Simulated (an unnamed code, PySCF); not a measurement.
Species: H4O2 (charge +1, doublet). It need not be the lowest isomer of its formula. 
Coordinates optimised at B3LYP-D3(BJ)/def2-TZVP (unnamed code):
SMILES: [OH3+].[OH]
```xyz
6

O     -1.1516    -0.0702     0.1397
H     -0.0897    -0.0508    -0.0059
H     -1.4965     0.6298     0.7235
H     -1.5405    -0.9373     0.3526
O      1.3123     0.1595    -0.1707
H      1.8413    -0.3556    -0.8223
```
Charge +1, spin multiplicity 2.

Quantity: vertical ionisation energy (to the triplet state of charge +2; each state is the SCF solution reached for its spin), in eV. Valence correlation only, unless marked. UHF or UKS for open shells. Spin-orbit coupling is left out. No relativistic terms. CBS marks a two-point X^-3 extrapolation of the correlation energy; Hartree-Fock from the larger set. [CCSD(T)-MP2]/basis is that difference in the basis named.

```csv
level,program,vertical ionisation energy (eV)
HF/aug-cc-pVTZ,unnamed code,18.47
HF/def2-QZVPPD,unnamed code,18.46
PBE0/def2-TZVPD,unnamed code,19.95
BHLYP/def2-TZVPD,unnamed code,19.94
CAM-B3LYP/def2-TZVPD,unnamed code,20.19
B2PLYP/def2-TZVPD,unnamed code,20.06
SCS-MP2/aug-cc-pVDZ,unnamed code,19.84
CCSD(T)/def2-SVPD,unnamed code,19.84
"RI-MP2/CBS(aug-cc-pVTZ,aug-cc-pVQZ)+[CCSD(T)-MP2]/aug-cc-pVDZ",unnamed code,20.14
"RI-MP2/CBS(aug-cc-pVTZ,aug-cc-pVQZ)+[CCSD(T)-MP2]/aug-cc-pVTZ",unnamed code,20.15
```

For comparison, minus the highest occupied orbital energy (PySCF): 14.81 eV at SVWN5/def2-TZVPD, 15.60 eV at TPSSh/def2-TZVPD, 16.75 eV at PW6B95/def2-TZVPD.
